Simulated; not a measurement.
A structure relaxed at PBE-D4/def2-SVP, charge 0, singlet:

Cartesian coordinates in Å:
```
C 1.959 -3.773 3.736
C 1.794 -2.447 3.067
C 2.292 -1.215 3.454
C 3.120 -0.874 4.651
C 1.849 -0.256 2.456
C 2.172 1.099 2.451
C 1.733 2.043 1.511
N 0.907 1.775 0.433
C 0.678 2.993 -0.183
C -0.167 3.202 -1.283
C -0.913 2.222 -1.936
N -0.866 0.872 -1.634
C -1.726 0.249 -2.525
C -2.078 -1.104 -2.500
C -1.655 -2.068 -1.574
N -0.727 -1.835 -0.577
C -0.598 -3.021 0.121
C 0.253 -3.200 1.220
C 1.026 -2.221 1.852
N 1.091 -0.886 1.484
C -1.459 -4.035 -0.449
C -1.568 -5.442 0.046
C -2.123 -3.437 -1.515
C -3.114 -4.043 -2.456
C -2.303 1.226 -3.436
C -3.262 0.902 -4.536
C -1.809 2.461 -3.054
C -2.096 3.806 -3.641
C 1.392 4.051 0.503
C 1.357 5.496 0.118
C 2.053 3.455 1.567
C 2.910 4.096 2.612
H 2.576 -3.695 4.652
H 0.981 -4.210 4.032
H 2.449 -4.511 3.066
H 4.081 -0.397 4.362
H 2.597 -0.158 5.320
H 3.363 -1.772 5.250
H 2.822 1.465 3.258
H -0.255 4.232 -1.655
H -2.810 -1.434 -3.251
H 0.279 -4.205 1.664
H -2.234 -6.051 -0.595
H -0.579 -5.947 0.069
H -1.974 -5.485 1.080
H -3.322 -5.101 -2.205
H -4.084 -3.501 -2.438
H -2.752 -4.017 -3.506
H -3.543 1.805 -5.112
H -4.200 0.453 -4.145
H -2.831 0.171 -5.253
H -2.499 4.507 -2.879
H -1.178 4.277 -4.055
H -2.836 3.746 -4.462
H 0.332 5.918 0.196
H 1.688 5.650 -0.931
H 2.015 6.107 0.766
H 3.935 3.667 2.622
H 3.010 5.186 2.446
H 2.493 3.954 3.631
Mo 0.552 -0.160 -0.439
O 1.802 -0.585 -1.473
```

Q: Give its formula, name or SMILES and point group.

A: MoO octamethylporphyrin (C28H28MoN4O). Point group Cs (tolerance 0.1 Å).

Q: Summarise the bond lengths by kind (pairs closer than 1.2 times the sum of covalent radii, bridged metal pairs left out).

A: 28 × C–C 1.38 to 1.50 Å; 8 × C–N 1.38 to 1.39 Å; 4 × Mo–N 2.11 to 2.15 Å; 1 × Mo–O 1.68 Å; 28 × C–H 1.10 to 1.11 Å. The metal has 5 neighbours: N 2.15 Å, N 2.12 Å, N 2.11 Å, N 2.12 Å, O 1.68 Å.

In the def2 sets Mo takes a core potential; there is no spin–orbit coupling. Single mean-field runs in def2-SVP are fitted with def2-universal-jkfit.

Timing: the PBE-D4/def2-SVP relaxation behind this (62 atoms in its input) took 95 s on one NVIDIA H100 GPU, with 2 threads of AMD EPYC 7R13. Launch command: `dft run in.yaml --threads 2 --pin off --events-out ev --progress --plain --max-ram 22528MiB --backend cuda --devices 0, --max-vram 18GiB`. The host and GPU were shared, and the program was a development build.
